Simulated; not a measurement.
C₄H₁₁FO₃Si₂ (`C=C[Si@@H](OC)O[Si@H](F)OC`) at its PBE0-D4/def2-TZVP geometry, where that method's forces vanish. Charge 0, multiplicity 1.

```xyz
21

C    -2.7731    0.9387    0.1772
C    -2.0652    0.4550    1.1948
Si   -0.2397    0.6717    1.3415
O     0.3976   -0.8226    1.5429
C     1.7711   -1.0540    1.7676
O     0.3505    1.3907   -0.0068
Si    0.8298    1.2257   -1.5409
F    -0.3973    1.6779   -2.4550
O     1.2562   -0.2873   -1.9185
C     0.4199   -1.4299   -1.9214
H    -3.8490    0.8036    0.1085
H    -2.3083    1.4902   -0.6349
H    -2.5892   -0.0886    1.9793
H     0.1753    1.5301    2.4792
H     2.3340   -0.9982    0.8302
H     1.8882   -2.0546    2.1870
H     2.1934   -0.3300    2.4743
H     1.9758    2.0967   -1.8198
H     0.1113   -1.6908   -0.9054
H     0.9881   -2.2592   -2.3438
H    -0.4696   -1.2651   -2.5360
```

Q: What forces (eV/Å) does r2SCAN-D4/def2-TZVPP give on these atoms? (Best estimate.)

A: Computed: 
```
C1  -0.135  0.068 -0.147
C2   0.142 -0.066  0.146
Si3 -0.022  0.048  0.040
O4  -0.299 -0.014 -0.028
C5   0.319 -0.063  0.059
O6  -0.010  0.037  0.028
Si7  0.062  0.050 -0.026
F8  -0.042  0.011 -0.036
O9   0.228  0.191 -0.020
C10 -0.178 -0.244 -0.008
H11  0.005  0.004 -0.009
H12  0.003 -0.002  0.006
H13 -0.016 -0.004  0.004
H14 -0.009 -0.013 -0.011
H15 -0.002  0.002 -0.006
H16  0.001  0.012 -0.008
H17 -0.001 -0.001 -0.003
H18 -0.031 -0.033  0.008
H19 -0.001  0.003  0.008
H20 -0.010  0.008  0.006
H21 -0.002  0.004 -0.002
```

Wall-clock times of runs on this molecule (21 atoms): r2SCAN-D4/def2-TZVPP single point, 11 s; PBE0-D4/def2-TZVPP single point, 19 s; PBE0-D4/def2-TZVP relaxation, 1.7 min. They ran on one NVIDIA H100 GPU, with 4 threads (processor not recorded). Some GPUs were shared with other jobs. The program was a development build.
